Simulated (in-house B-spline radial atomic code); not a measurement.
OLYP excitations of Rf2+

Method: OLYP. Computed with a B-spline radial code for spherical atoms: linear response of the closed shell [Rn] 5f14 7s2 with the functional's adiabatic kernel; scalar-relativistic (spin-free one-electron X2C), finite nucleus, no spin-orbit coupling, no double excitations, S, P, D and F terms only; shells from n = 5 respond. Only terms of natural parity with L up to 3 were computed.

Spin-orbit coupling is strong here, so these LS terms don't match observed levels.

The program warns: unstable towards triplet excitations of multipole 2.

Command:
```bash
python run_td.py task.json out
```
Settings (radii: box in bohr, nucleus in fm):
```
Z                        104
electrons                102
configuration            [Rn] 5f14 7s2
hamiltonian              x2c
method                   optx,lyp
box_radius               29.48
rms_radius               5.95324
intervals                72
```

Run time, properties included: 1.9 s on 1 thread of Intel(R) Xeon(R) Platinum 8559C (Emerald Rapids), with other jobs on the host.

The lowest states, in the order of their Tamm-Dancoff energies; the method's threshold (minus the highest occupied level) is 19.807 eV. Labels give the largest channel, * marks a mixed state, and oscillator strengths are full-response dipole values. Semilocal kernels can invert the small singlet-triplet splittings of Rydberg terms. Energies in eV:

```csv
state,full response,Tamm-Dancoff,oscillator strength
7s → 6d 3D,imaginary,0.868,-
7s → 6d 1D,2.055,2.090,-
7s → 7p 3P,6.230,6.347,-
7s → 7p 1P,7.967,8.137,2.2
7s → 8s 3S,11.780,11.794,-
7s → 8s 1S,12.104,12.140,-
7s → 7d 1D,13.050,13.063,-
7s → 7d 3D,13.086,13.104,-
7s → 8p 3P,13.974,13.991,-
7s → 8p 1P,14.123,14.146,0.0329
7s → 6f 3F,?,?,-
7s → 6f 1F,14.455,14.475,-
7s → 9s 3S,?,?,-
```

Where does 7s → 6f 3F lie?

At 14.345 eV in full response, 14.391 eV in Tamm-Dancoff.

Where does 7s → 9s 3S lie?

At 15.910 eV in full response, 15.915 eV in Tamm-Dancoff.

How large is the singlet-triplet splitting of 7s → 6d (D terms) in Tamm-Dancoff?

1.22 eV, from the unrounded values.
